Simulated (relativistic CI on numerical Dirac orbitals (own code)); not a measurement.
# Cf⁴⁺ (5f8) in a crystal field

Calculated by Dirac-Coulomb-Breit CI, separate exchange-only KLI orbitals for each configuration, model QED (radiative potential, 1s self-energy scaled to tabulated hydrogen-like ionisation energies), valence Slater integrals scaled by 0.8, one configuration in a parametric crystal field (own radial code).

Field parameters in Wybourne normalisation; cubic f-shell fields have B⁴₄ = √(5/14) B⁴₀ and B⁶₄ = −√(7/2) B⁶₀. The field is a parameter set, without covalency.

S and J are read from ⟨S²⟩ = S(S + 1) and ⟨J²⟩ = J(J + 1) of each level; they are not fictitious spins.

D3h, B20 = 1360, B40 = -2030, B60 = 970, B66 = 610 cm⁻¹, the lowest 16 levels:

| E (cm⁻¹) | Degeneracy | S | J |
| --- | --- | --- | --- |
| 0.0 | 1 | 2.68 | 6.00 |
| 0.6 | 1 | 2.68 | 6.00 |
| 410 | 2 | 2.67 | 5.99 |
| 629 | 2 | 2.67 | 5.99 |
| 725 | 1 | 2.68 | 5.99 |
| 742 | 1 | 2.67 | 5.99 |
| 749 | 1 | 2.68 | 6.00 |
| 754 | 2 | 2.68 | 6.00 |
| 759 | 2 | 2.68 | 6.00 |
| 4884 | 1 | 2.39 | 4.06 |
| 4923 | 2 | 2.37 | 4.01 |
| 5074 | 1 | 2.37 | 4.03 |
| 5192 | 2 | 2.36 | 4.00 |
| 5217 | 2 | 2.37 | 4.03 |
| 5358 | 1 | 2.35 | 3.99 |
| 6334 | 2 | 2.79 | 4.98 |

Oh, B40 = -4010, B60 = 700 cm⁻¹, the lowest 10 levels:

```
E (cm⁻¹)  Degeneracy  Irrep     S     J
     0.0           2      E  2.68  6.00
    31.0           3     T2  2.68  6.00
     131           1     A2  2.69  6.00
     396           3     T2  2.67  5.98
     464           3     T1  2.66  5.97
     515           1     A1  2.66  5.95
    4498           3     T2  2.36  4.01
    4743           2      E  2.36  4.01
    5058           3     T1  2.37  4.04
    5600           1     A1  2.36  4.04
```

The next free-ion level lies 4552 cm⁻¹ above the lowest; the field splits the ground level into components whose J stays near 6 as long as their spread is small against that gap.

Levels of this model without a field, named by their leading LS term (the scale mimics covalency, so terms lie below those of the real free ion): ⁷F6 0, ⁷F4 4552, ⁷F5 6012, ⁷F3 8877, ⁷F2 9073, ⁷F1 11293, ⁷F0 11467, ³H6 15949 cm⁻¹.
